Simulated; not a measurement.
Lr17+, configuration [Hg] 5f6. Calculated with a radial shooting solver on a logarithmic mesh with Libxc functionals: non-relativistic Kohn-Sham, LB94 model potential, spin-polarised, spherical densities, point nucleus; open shells are filled with parallel spins first (spin-orbit coupling, left out, can overturn this in heavy ions); relativity is left out, which matters for an element this heavy.

Normalised radial functions P(r) = r R(r), r in bohr:

| r | 5p up | 5d up |
|---|---|---|
| 0.001999 | 0.0106 | 0.0002 |
| 0.003055 | 0.0235 | 0.0005 |
| 0.004668 | 0.0505 | 0.0018 |
| 0.007075 | 0.1020 | 0.0057 |
| 0.01081 | 0.1945 | 0.0178 |
| 0.01652 | 0.3292 | 0.0522 |
| 0.02525 | 0.4527 | 0.1382 |
| 0.03858 | 0.4012 | 0.3119 |
| 0.05895 | -0.0200 | 0.5410 |
| 0.08936 | -0.5791 | 0.5703 |
| 0.1365 | -0.3744 | 0.0126 |
| 0.2086 | 0.7148 | -0.7842 |
| 0.3188 | 0.5108 | -0.3924 |
| 0.4872 | -1.1817 | 1.0652 |
| 0.7385 | -1.3302 | 1.3444 |
| 1.128 | -0.3638 | 0.4856 |
| 1.724 | -0.0212 | 0.0447 |
| 2.635 | -0.0001 | 0.0006 |

5p up: eigenvalue -634.60 eV, 3 radial nodes at r = 0.0581, 0.159, 0.364 bohr, <r> = 0.637 bohr, 90 % of the charge inside 0.898 bohr. 5d up: eigenvalue -515.30 eV, 2 radial nodes at r = 0.137, 0.359 bohr, <r> = 0.675 bohr, 90 % of the charge inside 0.966 bohr.

Timing: the run behind this took 0.24 s (wall time) on one thread (processor not recorded).
